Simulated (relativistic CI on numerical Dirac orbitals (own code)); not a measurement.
## Radial parameters of Rf¹⁵⁺

Method of calculation: Dirac-Coulomb-Breit CI, orbitals from a KLI potential per configuration, model QED (radiative potential, 1s self-energy scaled to tabulated hydrogen-like ionisation energies), unscaled Slater integrals (own radial code, finite nucleus).

Slater integrals F^k, G^k are unscaled and averaged over j, outside the closed core [Xe] 4f14 5d10; ζ comes from projecting the Hamiltonian with its Breit term on Σ l·s of the shell.

- 5f8.6s2.6p: F^2(5f,5f) = 129810, F^4(5f,5f) = 87361, F^6(5f,5f) = 65229, ζ(5f) = 8213.9, F^2(5f,6p) = 84923, G^2(5f,6p) = 41930, G^4(5f,6p) = 34188, ζ(6p) = 190100 cm⁻¹; <r>(5f) = 0.7886, <r^2>(5f) = 0.7116, <r>(6p) = 1.158, <r^2>(6p) = 1.489 (bohr units).
- 5f10.6s: F^2(5f,5f) = 128240, F^4(5f,5f) = 86221, F^6(5f,5f) = 64331, ζ(5f) = 7771.9, G^3(5f,6s) = 56052 cm⁻¹; <r>(5f) = 0.7983, <r^2>(5f) = 0.7295, <r>(6s) = 1.024, <r^2>(6s) = 1.161 (bohr units).
- 5f8.6s2.7s: F^2(5f,5f) = 130560, F^4(5f,5f) = 87940, F^6(5f,5f) = 65693, ζ(5f) = 8187.1, G^3(5f,7s) = 10003 cm⁻¹; <r>(5f) = 0.7847, <r^2>(5f) = 0.7041, <r>(7s) = 1.759, <r^2>(7s) = 3.417 (bohr units).

Averages of the first 4 configurations, taken without configuration mixing, which lowers the lowest level and can move excited configurations by several eV; other configurations of the list can lie among them:

```
Configuration  Parity  States  Average energy above the lowest level (eV)
   5f8.6s2.6p     odd   18018                                        40.0
      5f10.6s    even    2002                                        67.2
   5f8.6s2.7s    even    6006                                       133.7
   5f8.6s2.8s    even    6006                                       199.9
```

The calculation behind this took 3.4 s of wall time on one thread (processor not recorded).
